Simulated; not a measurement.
The curium ion Cm3+, configuration [Rn] 5f7 (the NIST ground configuration). Calculated with a radial shooting solver on a logarithmic mesh with Libxc functionals: scalar-relativistic Kohn-Sham, LDA (Slater exchange, Perdew-Wang correlation), spin-unpolarised, spherical densities, point nucleus.

Local quantities along the radius. ELF = 1/(1 + alpha^2) is the electron localisation function; alpha = (tau - tau_W)/tau_unif compares the Pauli kinetic energy density with that of the uniform gas; 4 pi r^2 rho is in e/bohr. tau is taken from the large components.

| r (bohr) | ELF | alpha | 4 pi r^2 rho |
|---|---|---|---|
| 0.0008324 | 1.000 | 0.01830 | 22.32 |
| 0.001137 | 1.000 | 0.02151 | 32.79 |
| 0.001554 | 0.999 | 0.02633 | 47.12 |
| 0.002122 | 0.999 | 0.03399 | 65.69 |
| 0.0029 | 0.998 | 0.04706 | 87.90 |
| 0.003961 | 0.995 | 0.07130 | 111.3 |
| 0.005412 | 0.986 | 0.1210 | 130.9 |
| 0.007393 | 0.948 | 0.2346 | 140.5 |
| 0.01002 | 0.800 | 0.4997 | 136.6 |
| 0.01369 | 0.478 | 1.046 | 125.4 |
| 0.0187 | 0.336 | 1.405 | 125.7 |
| 0.02555 | 0.521 | 0.9588 | 152.7 |
| 0.0349 | 0.733 | 0.6036 | 186.7 |
| 0.04768 | 0.664 | 0.7108 | 182.6 |
| 0.06514 | 0.371 | 1.301 | 153.2 |
| 0.08899 | 0.501 | 0.9978 | 167.8 |
| 0.1216 | 0.702 | 0.6513 | 182.0 |
| 0.1648 | 0.406 | 1.208 | 131.1 |
| 0.2251 | 0.458 | 1.088 | 123.7 |
| 0.3075 | 0.714 | 0.6326 | 128.6 |
| 0.4201 | 0.402 | 1.220 | 68.43 |
| 0.574 | 0.461 | 1.082 | 45.80 |
| 0.7841 | 0.606 | 0.8055 | 36.58 |
| 1.071 | 0.408 | 1.205 | 20.40 |
| 1.463 | 0.532 | 0.9375 | 11.83 |
| 1.999 | 0.504 | 0.9930 | 4.844 |
| 2.71 | 0.150 | 2.377 | 0.9838 |
| 3.702 | 0.005 | 13.78 | 0.07332 |
| 5.057 | 0.000 | 197.7 | 0.001724 |

On this mesh the ELF has minima near r = 0.019, 0.076, 0.19, 0.49, 1.1 bohr, which separate the shells, and maxima near 0.041 (0.74), 0.12 (0.70), 0.31 (0.71), 0.67 (0.62), 1.7 (0.57).

Cost: the run behind this took 0.2 s (wall time) on one thread of Arm Neoverse V2. The host was shared, so the time is rough.
